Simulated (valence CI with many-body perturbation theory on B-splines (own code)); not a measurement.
Energy levels of Ts112+

Computed by configuration interaction combined with many-body perturbation theory (CI+MBPT): three valence electrons over a frozen Dirac-Fock core [He], radial functions for each j: 11 s, 11 p, 10 d, 8 f, 5 g, 2 h, with the one-electron correlation potential Σ1, the two-electron term Σ2, the three-electron term Σ3, Breit, model QED; selected CI, second order for the rest, scaled by the run's own slope (own B-spline code, finite nucleus).

No measured spectrum was set against this ion. As an estimate, large intervals hold to a few tenths of a per cent, small ones and those within an open d or f shell to about a per cent. The start configuration was taken from a lighter ion of the sequence.

Levels 91 to 135 of 241, with energies above the lowest level, (2s^2 2p1/2) J=1/2. "Leading %" is the weight of the configuration and term that name the level; weights of strongly mixed levels are sums over their largest components and can fall short. In the jj column 3d3/2^4 stands for four electrons in 3d with j = 3/2. Lifetimes count E1, E2, E3, M1 and M2 decay at the calculated energies, and are blank where another channel may lead or the interval is too uncertain; long ones can be off by a factor of two.

| No. | Configuration | Term | J | E (× 10³ cm⁻¹) | Leading % | Second component | Lifetime | Leading jj |
| --- | --- | --- | --- | --- | --- | --- | --- | --- |
| 91 | 2s 2p 3p | 2D | 3/2 | 411120 | 54 | 18 % 2s 2p 3p 4D | 195 as | 2s 2p3/2 3p1/2 (91 %) |
| 92 | 2p2 3s | 4P | 3/2 | 411750 | 87 | 7 % 2p2 3s 2D | 297 as | 2p1/2 2p3/2 3s (98 %) |
| 93 | 2p2 3s | 2D | 5/2 | 411790 | 65 | 33 % 2p2 3s 4P | 280 as | 2p1/2 2p3/2 3s (98 %) |
| 94 | 2p2 3s | 2P | 1/2 | 411980 | 59 | 29 % 2p2 3s 4P | 175 as | 2p1/2 2p3/2 3s (88 %) |
| 95 | 2p2 3s | 2D | 3/2 | 411980 | 56 | 36 % 2p2 3s 2P | 186 as | 2p1/2 2p3/2 3s (92 %) |
| 96 | 2p2 3p | 4D° | 3/2 | 412090 | 51 | 24 % 2p2 3p 2D° | 107 as | 2p1/2 2p3/2 3p1/2 (100 %) |
| 97 | 2p2 3p | 2F° | 5/2 | 412090 | 52 | 30 % 2p2 3p 2D° | 107 as | 2p1/2 2p3/2 3p1/2 (100 %) |
| 98 | 2p2 3p | 4P° | 1/2 | 412090 | 50 | 28 % 2p2 3p 4D° | 107 as | 2p1/2 2p3/2 3p1/2 (100 %) |
| 99 | 2p2 3p | 2P° | 3/2 | 413400 | 44 | 21 % 2p2 3p 2D° | 105 as | 2p1/2 2p3/2 3p1/2 (98 %) |
| 100 | 2s2 5s | 2S | 1/2 | 423480 | 96 |  | 826 as | 2s^2 5s (96 %) |
| 101 | 2s2 5p | 2P° | 1/2 | 423630 | 96 |  | 1.06 fs | 2s^2 5p1/2 (96 %) |
| 102 | 2s 2p 5s | 4P° | 1/2 | 424880 | 77 | 22 % 2s 2p 5s 2P° | 858 as | 2s 2p1/2 5s (100 %) |
| 103 | 2s 2p 5p | 4D | 1/2 | 425000 | 66 | 21 % 2s 2p 5p 2P | 709 as | 2s 2p1/2 5p1/2 (100 %) |
| 104 | 2s 2p 5s | 4P° | 3/2 | 425140 | 56 | 44 % 2s 2p 5s 2P° | 836 as | 2s 2p1/2 5s (100 %) |
| 105 | 2s 2p 5s | 2P° | 1/2 | 425220 | 88 | 12 % 2s 2p 5s 4P° | 880 as | 2s 2p1/2 5s (100 %) |
| 106 | 2s 2p 5p | 4D | 3/2 | 425250 | 38 | 37 % 2s 2p 5p 2D | 557 as | 2s 2p1/2 5p1/2 (100 %) |
| 107 | 2s 2p 5p | 4P | 1/2 | 425380 | 40 | 30 % 2s 2p 5p 2S | 774 as | 2s 2p1/2 5p1/2 (100 %) |
| 108 | 2p2 5s | 4P | 1/2 | 428710 | 43 | 32 % 2p2 5s 2S | 888 as | 2p1/2^2 5s (96 %) |
| 109 | 2p2 5p | 2P° | 1/2 | 428800 | 48 | 36 % 2p2 5p 4D° | 446 as | 2p1/2^2 5p1/2 (96 %) |
| 110 | 2s2 5p | 2P° | 3/2 | 430850 | 96 |  | 4.16 fs | 2s^2 5p3/2 (96 %) |
| 111 | 2s2 5d | 2D | 3/2 | 430980 | 96 |  | 324 as | 2s^2 5d3/2 (96 %) |
| 112 | 2s 2p 5p | 4P | 3/2 | 432240 | 30 | 27 % 2s 2p 5p 4D | 2.41 fs | 2s 2p1/2 5p3/2 (100 %) |
| 113 | 2s 2p 5d | 4F° | 3/2 | 432350 | 55 | 16 % 2s 2p 5d 2D° | 596 as | 2s 2p1/2 5d3/2 (100 %) |
| 114 | 2s2 5d | 2D | 5/2 | 432470 | 81 | 6 % 2s 2p 5p 4D | 482 as | 2s^2 5d5/2 (81 %) |
| 115 | 2s 2p 5p | 2D | 3/2 | 432520 | 38 | 27 % 2s 2p 5p 2P | 1.65 fs | 2s 2p1/2 5p3/2 (100 %) |
| 116 | 2s 2p 5p | 4D | 5/2 | 432520 | 33 | 28 % 2s 2p 5p 2D | 1.75 fs | 2s 2p1/2 5p3/2 (85 %) |
| 117 | 2s 2p 5p | 2P | 1/2 | 432530 | 45 | 22 % 2s 2p 5p 2S | 1.21 fs | 2s 2p1/2 5p3/2 (100 %) |
| 118 | 2s2 5f | 2F° | 5/2 | 432530 | 94 |  | 754 as | 2s^2 5f5/2 (94 %) |
| 119 | 2s 2p 5d | 2F° | 5/2 | 432620 | 40 | 34 % 2s 2p 5d 4F° | 1.14 fs | 2s 2p1/2 5d3/2 (98 %) |
| 120 | 2s 2p 5d | 2D° | 3/2 | 432640 | 29 | 22 % 2s 2p 5d 2P° | 323 as | 2s 2p1/2 5d3/2 (100 %) |
| 121 | 2s 2p 5d | 4D° | 1/2 | 432650 | 50 | 44 % 2s 2p 5d 2P° | 261 as | 2s 2p1/2 5d3/2 (100 %) |
| 122 | 2s2 5f | 2F° | 7/2 | 433210 | 96 |  | 810 as | 2s^2 5f7/2 (96 %) |
| 123 | 2s2 5g | 2G | 7/2 | 433220 | 96 |  | 1.34 fs | 2s^2 5g7/2 (96 %) |
| 124 | 2s2 5g | 2G | 9/2 | 433610 | 96 |  | 1.39 fs | 2s^2 5g9/2 (96 %) |
| 125 | 2s 2p 5d | 4D° | 5/2 | 433860 | 27 | 23 % 2s 2p 5d 2F° | 418 as | 2s 2p1/2 5d5/2 (100 %) |
| 126 | 2s 2p 5f | 4G | 5/2 | 433900 | 42 | 19 % 2s 2p 5f 2D | 756 as | 2s 2p1/2 5f5/2 (100 %) |
| 127 | 2s 2p 5d | 2F° | 7/2 | 434130 | 44 | 34 % 2s 2p 5d 4F° | 428 as | 2s 2p1/2 5d5/2 (100 %) |
| 128 | 2s 2p 5d | 2F° | 5/2 | 434140 | 33 | 30 % 2s 2p 5d 2D° | 415 as | 2s 2p1/2 5d5/2 (100 %) |
| 129 | 2s 2p 5d | 2P° | 3/2 | 434150 | 40 | 28 % 2s 2p 5d 2D° | 408 as | 2s 2p1/2 5d5/2 (100 %) |
| 130 | 2s 2p 5f | 2G | 7/2 | 434170 | 42 | 31 % 2s 2p 5f 4G | 778 as | 2s 2p1/2 5f5/2 (100 %) |
| 131 | 2s 2p 5f | 4G | 5/2 | 434180 | 32 | 31 % 2s 2p 5f 2F | 748 as | 2s 2p1/2 5f5/2 (100 %) |
| 132 | 2s 2p 5f | 4F | 3/2 | 434190 | 45 | 44 % 2s 2p 5f 2D | 729 as | 2s 2p1/2 5f5/2 (100 %) |
| 133 | 2s 2p 5f | 4F | 7/2 | 434580 | 25 | 25 % 2s 2p 5f 4D | 806 as | 2s 2p1/2 5f7/2 (100 %) |
| 134 | 2s 2p 5g | 4H° | 7/2 | 434580 | 41 | 19 % 2s 2p 5g 4G° | 1.34 fs | 2s 2p1/2 5g7/2 (100 %) |
| 135 | 2s 2p 5f | 2G | 9/2 | 434850 | 44 | 31 % 2s 2p 5f 4G | 808 as | 2s 2p1/2 5f7/2 (100 %) |

Timing: the calculation behind this took 1.9 min on one thread of Arm Neoverse V2. The host was shared with other jobs.
